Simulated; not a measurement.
The numbers below are computed, except where a source is named.
All-electron atom: the actinium ion Ac4+ in [Hg] 6p4.5 5f0.5 (fractional occupations, a model configuration). Code: a radial shooting solver on a logarithmic mesh with Libxc functionals. Model: scalar-relativistic Kohn-Sham, PBEsol, spin-polarised, spherical densities, point nucleus; open shells are filled with parallel spins first (spin-orbit coupling, left out, can overturn this in heavy ions).

Normalised radial functions P(r) = r R(r), r in bohr:

```
   r/bohr * 6s down (the largest magnitude, 0.922, reaches the edge; | marks zero)
0.0006567                             |*
  0.00089                             | *
 0.001206                             | *
 0.001635                             | *
 0.002215                             |  *
 0.002979                             |  *
 0.004037                             |  *
 0.005471                             |   *
 0.007414                             |  *
  0.01005                             |  *
  0.01362                             |*
  0.01846                            *|
  0.02501                          *  |
   0.0339                        *    |
  0.04594                        *    |
  0.06227                            *|
  0.08372                             |   *
   0.1135                             |       *
   0.1538                             |  *
   0.2084                      *      |
   0.2824                   *         |
   0.3828                             |*
   0.5188                             |             *
   0.7031                             |          *
   0.9528                   *         |
    1.291  *                          |
    1.736    *                        |
    2.353                *            |
    3.189                         *   |
    4.322                             *
    5.857                             *
    7.938                             *
```

6s down: eigenvalue -73.079 eV, 5 radial nodes at r = 0.0163, 0.0666, 0.171, 0.379, 0.834 bohr, <r> = 1.57 bohr, 90 % of the charge inside 2.22 bohr.

Cost: the calculation behind this needed 0.36 s of wall time on one thread (processor not recorded).
